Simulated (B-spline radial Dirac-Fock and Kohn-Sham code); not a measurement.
Compton profile of Ra³⁹⁺

System: the Ra³⁹⁺ ion, [Kr] 4d10 4f3.

These are calculated numbers from an atomic code on a B-spline grid; the model is the impulse approximation on relativistic Hartree-Fock (Dirac-Fock) wave functions, averaged over the configuration. pz is in atomic units of momentum; subshell profiles are per electron, for a selection of subshells; open shells are spread over both j values by their weights.

```tsv
pz	J total	J 2s1/2	J 4s1/2	J 4p1/2	J 4f7/2
0	2.163	0.0285	0.114	0.0721	0.0436
0.57	2.156	0.0284	0.111	0.0721	0.0436
0.81	2.150	0.0284	0.109	0.0720	0.0436
1.1	2.139	0.0283	0.104	0.0719	0.0436
1.6	2.113	0.0282	0.0946	0.0715	0.0436
2.3	2.058	0.0280	0.0778	0.0698	0.0435
3.2	1.956	0.0275	0.0551	0.0649	0.0435
4.6	1.733	0.0265	0.0281	0.0508	0.0430
6.5	1.362	0.0247	0.0145	0.0274	0.0397
9.2	0.9074	0.0214	0.0132	0.00869	0.0289
13	0.5590	0.0163	0.00635	0.00586	0.0130
18	0.3348	0.0101	0.00158	0.00359	0.00346
26	0.1591	0.00375	0.00121	0.000578	0.000394
37	0.06669	0.000995	0.000292	0.000343	2.73e-05
53	0.02492	0.000685	4.60e-05	0.000197	1.13e-06
74	0.009733	0.000554	4.01e-05	6.04e-05	< 1e-6
```

J(0) = 2.163. The 4d5/2 subshell gives the largest part, 16 %.

Mean momentum ⟨p⟩ by subshell (a.u.): 1s1/2 102, 2s1/2 36.5, 2p1/2 47.5, 2p3/2 39.2, 3s1/2 18.3, 3p1/2 21.8, 3p3/2 19.4, 3d3/2 23.2, 3d5/2 22.5, 4s1/2 10.5, 4p1/2 11.8, 4p3/2 10.9, 4d3/2 12.3, 4d5/2 12.0, 4f5/2 13.3, 4f7/2 13.2.
